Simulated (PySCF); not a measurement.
B(F)(Me)2(OH2) (C2H8BFO), SMILES CB(F)C.O (of its parts, which are bonded in the computed structure), neutral, multiplicity 1.

Coordinates come from a PBE-D3(BJ)/def2-SVP optimisation. The structure was generated by enumeration; whether it is a known compound was not checked.

All values below come from PBE-D3(BJ)/def2-SVP (PySCF 2.14.0).

Frequencies are harmonic and unscaled.

```csv
mode,ν (cm⁻¹),IR (km/mol),moving atoms (share of kinetic energy)
1,17,63.4,H 96 %
2,164,0.6,H 99 %
3,190,0.6,H 94 %
4,228,0.0,"O 31 %, H 30 %, C 27 %, F 10 %"
5,230,15.3,"H 30 %, C 30 %, O 23 %, F 16 %"
6,247,39.1,"O 64 %, B 14 %, F 9 %"
7,310,12.7,"H 40 %, F 23 %, C 20 %, B 13 %"
8,377,5.1,"F 32 %, H 30 %, C 28 %, B 9 %"
9,384,91.3,"H 44 %, B 35 %, F 16 %"
10,637,167.7,"H 71 %, O 15 %, C 12 %"
11,642,0.0,H 90 %
12,704,0.6,"C 43 %, H 27 %, F 22 %"
13,755,0.9,"H 69 %, C 26 %"
14,793,0.4,"H 73 %, C 25 %"
15,835,7.1,"H 56 %, C 24 %, F 17 %"
16,914,99.3,"H 47 %, B 28 %, C 23 %"
17,1127,72.6,"B 53 %, H 43 %"
18,1175,146.9,"B 58 %, H 25 %, F 12 %"
19,1282,77.4,"H 64 %, C 25 %, B 9 %"
20,1297,139.3,"H 50 %, C 32 %, B 19 %"
21,1385,0.0,H 95 %
22,1391,0.1,H 96 %
23,1401,2.6,H 96 %
24,1406,0.8,H 93 %
25,1575,76.4,H 93 %
26,2956,21.5,H 97 %
27,2960,0.2,H 97 %
28,3036,16.3,"H 91 %, C 9 %"
29,3038,31.6,"H 91 %, C 9 %"
30,3058,2.4,"H 91 %, C 9 %"
31,3062,32.9,"H 91 %, C 9 %"
32,3637,35.3,H 96 %
33,3730,83.1,H 93 %
```
